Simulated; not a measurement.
Question: These are the eigenvalues of the occupied orbitals of an atom or ion with whole-number occupations (hartree). Calculated with a radial shooting solver on a logarithmic mesh with Libxc functionals: scalar-relativistic Kohn-Sham, PBE, spin-polarised, spherical densities, finite nucleus; Fermi nuclear charge, rms radius of each element as measured or else 0.836 A^(1/3) + 0.57 fm.

1s down: -4730.049
1s up: -4730.048
2s up: -899.5581
2s down: -899.5574
2p up: -736.2523
2p down: -736.2517
3s up: -230.5866
3s down: -230.5620
3p up: -185.6930
3p down: -185.6670
3d up: -149.1533
3d down: -149.1330
4s up: -60.53980
4s down: -60.52410
4p up: -45.89209
4p down: -45.87919
4d up: -31.99636
4d down: -31.98201
4f up: -17.59558
4f down: -17.57225
5s up: -14.06329
5s down: -13.98587
5p up: -9.45153
5p down: -9.35010
5d up: -4.82325
5d down: -4.70025
6s up: -2.48464
6s down: -2.36557
6p up: -1.39990
6p down: -1.31194
5f up: -0.66511
5f down: -0.54421

Which element is it, and in what charge state? The configuration may be excited. Open shells, if any, are filled with parallel spins first.

Answer: Z = 96, curium, charge +2: Cm2+ in [Rn] 5f8. The list shows which subshells hold electrons but not how many an open one holds; the 1s level, -4730 hartree, gives Z - s = 97.3 by -(Z - s)^2/2, which with screening and relativity narrows Z to a few neighbours, and the depths of the outer levels then fix element, charge and occupations together.

Cost: the run behind this took 0.38 s of wall time on one thread (processor not recorded).
